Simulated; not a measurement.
Reactions of C2H5NSe, SMILES `C[Se]C=N`.

Calculated with an electronic-structure code (gas phase, PBE0-D4/def2-TZVP geometries, no zero-point term in ΔE). CBS: MP2 limit from def2 TZ/QZ plus the TZ coupled-cluster correction, frozen cores. This one scheme is used for every species, atoms too. For atomizations the MP2-based limit and the directly extrapolated one differ by several kJ/mol either way, and by 10 to 25 for some Ge, Se and Sn compounds, so smaller differences from it don't rank the levels. Functionals use def2-TZVPP. Open shells (•) are unrestricted, without spin–orbit coupling. Spin–orbit coupling would lower the free atoms: a little for C; clearly for Se. Elements past krypton have def2 core potentials. For Ge, In, Se, Sn outer-core shells are correlated without core-valence functions, so the limit isn't a true one: a few kJ/mol of doubt a bond, and 10 to 20 or more in all where bonds break to atoms. Scalar relativity is left out up to krypton. Each species was taken in one conformer, which may not be the lowest.

```tsv
reaction	PBE0-D4 (eV)	PBE-D4 (eV)
`C[Se]C=N` + `[CH3][Ge]([OH])([OH])[Cl]` → `C[O][Ge]([CH3])([OH])[Cl]` + `N=C[SeH]`	0.56	0.56
`C[Se]C=N` → `CC(=N)[SeH]`	-0.30	-0.29
`C[Se]C=N` → 2 C• + 5 H• + N• + Se•	34.00	34.92
`C[Se]C=N` + `CC(O)F` → `CC(F)OC=N` + `C[SeH]`	-0.09	-0.03
`C[Se]C=N` + `[Cl][SnH3]` → `C[Se][SnH2][Cl]` + `C=N`	-0.98	-0.90
`C[Se]C=N` + H₂O → `N=CO` + `C[SeH]`	-0.22	-0.18
`C[Se]C=N` + `[F][InH][F]` → `C[Se][In]([F])[F]` + `C=N`	-1.13	-1.05
`C[Se]C=N` + `CO[SiH](Cl)OC` → `CO[Si](Cl)(OC)[Se]C` + `C=N`	-0.88	-0.80
`C[Se]C=N` → `C1NC[Se]1`	0.44	0.57
```

Question: Give the CCSD(T)/CBS values in the same order. (Estimate.)

Answer: the program gave: 0.58, -0.29, 33.77, -0.06, -1.11, -0.11, -1.25, -0.94, 0.50 eV.

Largest T1 diagnostic: 0.017, for `[F][InH][F]`.

Wall times of runs on species here (3 to 17 atoms): PBE-D4/def2-TZVPP single point (18 runs), 0.25 to 23 s each on 2 to 4 threads, plus one NVIDIA H100 GPU for 3 of the runs; PBE0-D4/def2-TZVP vibrational analysis (14 runs), 0.8 s to 3.9 min each on 2 to 4 threads. They ran on various AMD EPYC, Arm Neoverse and Intel Xeon processors (where recorded). Some hosts and some GPUs were shared, so the times are rough. The program was a development build.
